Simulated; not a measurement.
The numbers below are computed, except where a source is named.
Dispersion coefficients C6 (hartree bohr^6) between ground-configuration atoms and ions, from the Casimir-Polder integral (3/pi) of alpha_A(iw) alpha_B(iw). Level of theory: scalar-relativistic Kohn-Sham, LB94 model potential, spin-polarised, spherical densities, finite nucleus; open shells are filled with parallel spins first (spin-orbit coupling, left out, can overturn this in heavy ions); Fermi nuclear charge, rms radius of each element as measured or else 0.836 A^(1/3) + 0.57 fm (a radial shooting solver on a logarithmic mesh with Libxc functionals). Response by self-consistent Sternheimer equations with the Hartree and adiabatic LDA kernel, the relativistic mass of each level held fixed and spin-orbit coupling left out. For heavy and open-shell atoms this level of theory can miss by tens of per cent.

C6       Fr     B+     Be    Ca+     Fe   Si2+
Fr     2651
B+    248.7  28.81
Be    788.5  81.54  250.1
Ca+   982.8  98.09  303.6  373.4
Fe    925.6  100.9  296.7  360.1  360.8
Si2+  261.5  31.42  86.30  103.8  108.7  34.66

Static polarisabilities (bohr^3): Fr ([Rn] 7s1) 190.0, B+ ([He] 2s2) 10.92, Be ([He] 2s2) 42.85, Ca+ ([Ar] 4s1) 58.19, Fe ([Ar] 3d6 4s2) 45.83, Si2+ ([Ne] 3s2) 10.65. The combination rule 2 Ca Cb / ((alpha_b/alpha_a) Ca + (alpha_a/alpha_b) Cb) gives 303.9 for Be-Ca+, against 303.6 from the integral.

Cost: 6 timed runs behind this took 0.29 to 3.9 s of wall time each (median 0.84 s), on one thread (processor not recorded).
